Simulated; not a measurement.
Species: the uranium ion U4+. Configuration: [Rn] 5f2. All-electron calculation, Dirac Kohn-Sham, PBEsol, spin-unpolarised, spherical densities, point nucleus; open shells fill j = l - 1/2 first. Program: a radial shooting solver on a logarithmic mesh with Libxc functionals.

Normalised radial functions P(r) = r R(r) (large component), r in bohr:

```
   r/bohr * 5d3/2, o 5f5/2, + 5f7/2 (the largest magnitude, 1.23, reaches the edge; | marks zero, & curves that meet)
 0.001515                             &
 0.002036                             &
 0.002738                             &
 0.003651                             &
 0.004909                             &
   0.0066                             &
 0.008803                             &
  0.01184                             &
  0.01591                             &*
  0.02122                             & *
  0.02853                             &  *
  0.03836                             &    *
  0.05117                             |&      *
  0.06879                             |+o       *
  0.09249                             |  &       *
   0.1234                             |    &*
   0.1659                          *  |       &
    0.223                *            |         &
   0.2974              *              |        &
   0.3999                          *  | o+
   0.5376                      o+     |               *
    0.717             o+              |                          *
    0.964         &                   |                       *
    1.296          &                  |             *
    1.729               &             |    *
    2.324                     &       |*
    3.125                          &  *
    4.168                            &*
    5.603                             &
```

5d3/2: eigenvalue -141.26 eV, 2 radial nodes at r = 0.153, 0.420 bohr, <r> = 0.865 bohr, 90 % of the charge inside 1.26 bohr. 5f5/2: eigenvalue -40.005 eV, 1 radial node at r = 0.435 bohr, <r> = 1.32 bohr, 90 % of the charge inside 2.07 bohr. 5f7/2 (empty): eigenvalue -39.032 eV, 1 radial node at r = 0.441 bohr, <r> = 1.34 bohr, 90 % of the charge inside 2.11 bohr.

Time and hardware: the run behind this took 0.2 s of wall time on one thread (processor not recorded).
